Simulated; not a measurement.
The numbers below are computed, except where a source is named.
Cf+, configuration [Rn] 5f10 7s1 (the NIST ground configuration). Level of theory: scalar-relativistic Kohn-Sham, LDA (Slater exchange, Perdew-Wang correlation), spin-polarised, spherical densities, finite nucleus; open shells are filled with parallel spins first (spin-orbit coupling, left out, can overturn this in heavy ions); Fermi nuclear charge, rms radius 5.84 fm (estimated from 0.836 A^(1/3) + 0.57 fm) (a radial shooting solver on a logarithmic mesh with Libxc functionals).

Normalised radial functions P(r) = r R(r), r in bohr:

r,6s up,5f up,5f down
0.0009719,0.0822,0.0000,0.0000
0.001328,0.0977,0.0000,0.0000
0.001828,0.1144,0.0000,0.0000
0.002518,0.1301,0.0000,0.0000
0.003468,0.1418,0.0000,0.0000
0.004737,0.1444,0.0000,0.0000
0.006524,0.1314,0.0000,0.0000
0.008984,0.0943,0.0001,0.0001
0.01237,0.0271,0.0004,0.0004
0.01704,-0.0670,0.0013,0.0013
0.02328,-0.1625,0.0037,0.0037
0.03206,-0.2136,0.0107,0.0106
0.04415,-0.1512,0.0287,0.0284
0.06079,0.0462,0.0705,0.0699
0.08305,0.2586,0.1520,0.1506
0.1144,0.2531,0.2877,0.2850
0.1575,-0.0914,0.4448,0.4406
0.2169,-0.4079,0.5129,0.5079
0.2987,-0.1445,0.3406,0.3368
0.4081,0.4598,-0.0998,-0.1000
0.562,0.4747,-0.6439,-0.6386
0.7739,-0.3468,-0.9662,-0.9558
1.066,-1.0191,-0.9304,-0.9211
1.456,-0.9232,-0.6811,-0.6817
2.005,-0.4497,-0.4007,-0.4112
2.761,-0.1219,-0.1960,-0.2087
3.803,-0.0167,-0.0779,-0.0875
5.237,-0.0009,-0.0228,-0.0284
7.154,0.0000,-0.0044,-0.0064
9.853,0.0000,-0.0004,-0.0008

6s up: eigenvalue -63.919 eV, 5 radial nodes at r = 0.0137, 0.0571, 0.147, 0.322, 0.689 bohr, <r> = 1.30 bohr, 90 % of the charge inside 1.85 bohr. 5f up: eigenvalue -11.813 eV, 1 radial node at r = 0.384 bohr, <r> = 1.18 bohr, 90 % of the charge inside 1.92 bohr. 5f down: eigenvalue -9.683 eV, 1 radial node at r = 0.384 bohr, <r> = 1.21 bohr, 90 % of the charge inside 1.98 bohr.

Timing: the run behind this needed 0.32 s on one thread (processor not recorded).
